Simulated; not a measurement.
The uranium ion U71+, configuration [Ar] 3d3 (the NIST ground configuration).

Calculated with a radial shooting solver on a logarithmic mesh with Libxc functionals: non-relativistic Kohn-Sham, LB94 model potential, spin-polarised, spherical densities, point nucleus; open shells are filled with parallel spins first (spin-orbit coupling, left out, can overturn this in heavy ions); relativity is left out, which matters for an element this heavy.

Energy parts (Ry):
part                   energy
kinetic            40147.3494
electron-nucleus  -84169.9888
Hartree             4347.1274
(The LB94 potential has no energy functional, so no total or exchange-correlation energy is given.)

Orbitals (lengths in bohr, moments of r in powers of bohr; <r^-3> diverges for s and p1/2; r(max) is where P^2 peaks):
orbital  occ.  eigenvalue (Ry)  <r^-3>   r(max)
1s up       1        -7810.062       -  0.01091
1s down     1        -7810.123       -  0.01091
2s up       1        -1683.255       -  0.05882
2s down     1        -1683.028       -  0.05881
2p up       3        -1645.503   28590  0.04551
2p down     3        -1645.495   28610  0.04551
3s up       1        -675.7283       -   0.1543
3s down     1        -673.9884       -   0.1544
3p up       3        -659.7489    7318   0.1439
3p down     3        -657.8677    7293   0.1440
3d up       3        -633.4378    1349   0.1107
3d down     0        -631.6214    1353   0.1105
4s up       0        -363.2682       -   0.3029
4s down     0        -362.6550       -   0.3033
4p up       0        -356.2210    2864   0.2951
4p down     0        -355.5976    2860   0.2955

The highest occupied level is 3d up at -8618.4 eV. Spin moment in Bohr magnetons: 3. Summed over all electrons, <r^2> = 0.3161 bohr^2, which gives a Langevin (diamagnetic) susceptibility term of -0.25 x 10^-6 cm^3/mol. The density falls to 0.001 e/bohr^3 at r = 0.50 bohr. For comparison, the ionisation energy in NIST's Atomic Spectra Database is 8830 eV (theoretical). In exact Kohn-Sham theory the highest level is minus the ionisation energy; the functional's error, spin-orbit coupling or QED terms that a run lacks, the filling of open shells and the uncertainty of a tabulated value can all part the two.

The run behind this took 0.12 s of wall time on one thread (processor not recorded).
